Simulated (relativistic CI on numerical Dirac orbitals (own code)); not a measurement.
Method of calculation: Dirac-Coulomb-Breit CI, KLI orbitals optimised for each configuration, a model potential for QED, unscaled Slater integrals (own radial code, finite nucleus).

CI space (outside the closed core [Ar] 3d10): 4s2 4p6 4d4, 4s2 4p6 4d3 4f, 4s2 4p5 4d5, 4s2 4p5 4d4 4f, 4s 4p6 4d5, 4s 4p6 4d4 4f, 4s2 4p6 4d2 4f 5s, 4s2 4p6 4d3 5s, 4s2 4p6 4d3 5p, 4s2 4p6 4d3 5d, 4s2 4p5 4d4 5s, 4p6 4d5 4f, 4s2 4p6 4d3 5f, 4s 4p6 4d3 4f 5s, 4s2 4p6 4d2 5s 5p, 4s2 4p6 4d3 6s, 4s2 4p6 4d3 6p, 4s2 4p6 4d3 6f, 4s2 4p6 4d3 7p, 4p6 4d6, 4p5 4d7, 4p5 4d6 4f, 4s2 4p6 4d2 5s2, 4s2 4p6 4d 4f 5s2, 4s2 4p5 4d2 4f 5s2, 4s 4p6 4d2 4f 5s2. Double excitations out of closed p, d and f shells are left out; levels of such configurations are missing from the list, as are those of other unlisted configurations, and high levels can miss mixing partners. These lack a partner that the ground configuration has and come out too high: 4s2 4p5 4d4 5s.

At this charge energies of transitions that change n are usually good to better than 1 %, and those within a shell (Δn = 0) to a few per cent.

Outline of the computed level scheme of Es LX. Lowest level of each configuration: 4s2 4p6 4d4 3P_0 at 0.000 eV; 4s2 4p5 4d5 3F°_4 at 345.625 eV; 4s2 4p6 4d3 4f 3H°_4 at 386.418 eV.

Some strong electric-dipole decays among the lowest 45 levels: 4s2 4p5 4d5 3D°_1 → 4s2 4p6 4d4 3P_0 (4.5e+11 s⁻¹); 4s2 4p6 4d3 4f 3H°_5 → 4s2 4p6 4d4 3F_4 (5.4e+10 s⁻¹); 4s2 4p6 4d3 4f 3P°_2 → 4s2 4p6 4d4 5D_1 (4.0e+10 s⁻¹); 4s2 4p5 4d5 3D°_1 → 4s2 4p6 4d4 5D_2 (2.7e+10 s⁻¹); 4s2 4p6 4d3 4f 3F°_3 → 4s2 4p6 4d4 5D_2 (2.3e+10 s⁻¹); 4s2 4p6 4d3 4f 3P°_2 → 4s2 4p6 4d4 5D_2 (1.9e+10 s⁻¹); 4s2 4p5 4d5 3F°_4 → 4s2 4p6 4d4 3F_4 (1.6e+10 s⁻¹); 4s2 4p5 4d5 3P°_2 → 4s2 4p6 4d4 3F_3 (1.5e+10 s⁻¹).

LS names give the leading component of a level, which can be under half, so a name can repeat, a term be missing and a line seem to break the LS rules.

Timing: the run behind this took 15 s (wall time) on one thread of Arm Neoverse V1. The host was shared, so the time is rough.
